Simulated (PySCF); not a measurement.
In(H)(Me)2(SH2) (C2H9InS), SMILES S.[CH3][InH][CH3] (of its parts, which are bonded in the computed structure), neutral, multiplicity 1. Atoms are numbered in the order given.

```xyz
13

In    -0.0835    -0.4026    -0.4623
H     -1.2104    -1.6946    -0.1276
C      2.0393    -0.7265    -0.0746
H      2.1997    -1.3307     0.8314
H      2.5748     0.2294     0.0355
H      2.4970    -1.2675    -0.9183
C     -0.6973     1.3125    -1.6518
H     -1.7130     1.6379    -1.3819
H     -0.7032     1.0449    -2.7203
H     -0.0053     2.1580    -1.5206
S     -0.5153     0.8791     2.1165
H     -0.0241    -0.1586     2.8279
H      0.6712     1.5248     2.1219
```
Charge 0, spin multiplicity 1.

The structure is a stationary point at PBE0-D3(BJ)/def2-SVP. The structure was generated by enumeration; whether it is a known compound was not checked. The def2 effective core potentials stand for the cores of In; spin–orbit coupling is left out.

Calculation: r2SCAN/def2-TZVP (PySCF).

ESP charges are fitted to the potential on shells at 1.4 to 2.0 van der Waals radii. Atomic charges (e):

```tsv
atom	Löwdin	Mulliken	ESP fit
In1	0.14	0.62	?
H2	-0.10	-0.15	-0.32
C3	-0.56	-0.66	?
H4	0.12	0.11	0.17
H5	0.11	0.11	0.19
H6	0.12	0.13	0.21
C7	-0.55	-0.66	?
H8	0.12	0.12	0.16
H9	0.12	0.12	0.15
H10	0.12	0.11	0.17
S11	0.23	-0.26	?
H12	0.07	0.20	0.18
H13	0.06	0.20	0.19
```

### Question
Complete the blanks. (Estimate from the structure and the level; the computed values follow.)

### Answer

- In1, ESP fit: 0.86
- C3, ESP fit: -0.94
- C7, ESP fit: -0.78
- S11, ESP fit: -0.24
